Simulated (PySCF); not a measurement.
C₂Cl₃, doublet (typed; the unrestricted solution is spin-contaminated), geometry from GFN2-xTB; PySCF with CCSD/STO-3G.

Starting point, a job that works:

Here is a job for PySCF.
```python
from pyscf import gto, scf, cc

mol = gto.Mole()
mol.atom = '''
    C    -0.01280289    0.20464514    1.02473773
    C     0.00168582    0.32335442   -0.26381268
    Cl   -0.02139799   -0.94010326    2.18439863
    Cl    0.02057196   -1.07353155   -1.37258546
    Cl    0.00474969    1.82728202   -1.08037495
'''
mol.basis = 'sto-3g'
mol.spin = 1
mol.verbose = 4
mol.build()

mf = scf.UHF(mol)
mf.kernel()

mycc = cc.CCSD(mf)
mycc.kernel()
print('E(CCSD) = %.10f' % mycc.e_tot)
```

It converges to -1438.56945 Eh.

Edit:
```diff
 mf = scf.UHF(mol)
+mf.max_cycle = 2
 mf.kernel()
```

Predict the outcome of the edited job.

The correlated step ran on an unconverged SCF. The run doesn't converge: `SCF not converged.`.

Edit:
```diff
-    Cl    0.00474969    1.82728202   -1.08037495
+Cl    0.00214540    0.54894356   -0.38629702
 '''
```

What does the program do after this edit?

Atom 5 was placed far too close to atom 2. The run doesn't converge: `UCCSD not converged`.

Edit:
```diff
 mol.spin = 1
+mol.unit = 'Bohr'
 mol.build()
```

What does the program do after this edit?

unit='Bohr' was typed over coordinates in ångström. The run ends without an error, but with the wrong result: -1428.94040 Eh against -1438.56945 Eh for the correct input (9.63 Eh). Signs: nuclear repulsion 567.98 Eh in place of 300.56 Eh; <S^2> 0.75 in place of 1.08.

Edit:
```diff
 mol.basis = 'sto-3g'
-mol.spin = 1
+mol.spin = 3
 mol.build()
```

What does the program do after this edit?

The spin was typed as 3, another state of the same parity. The run ends without an error, but with the wrong result: -1438.28365 Eh against -1438.56945 Eh for the correct input (179.3 kcal/mol). This is the quartet that UHF reached from its default guess, with no stability check; it is probably not the lowest one, so the difference should not be read as the doublet–quartet gap. Signs: electrons (alpha, beta) 33, 30 in place of 32, 31; <S^2> 3.78 in place of 1.08.
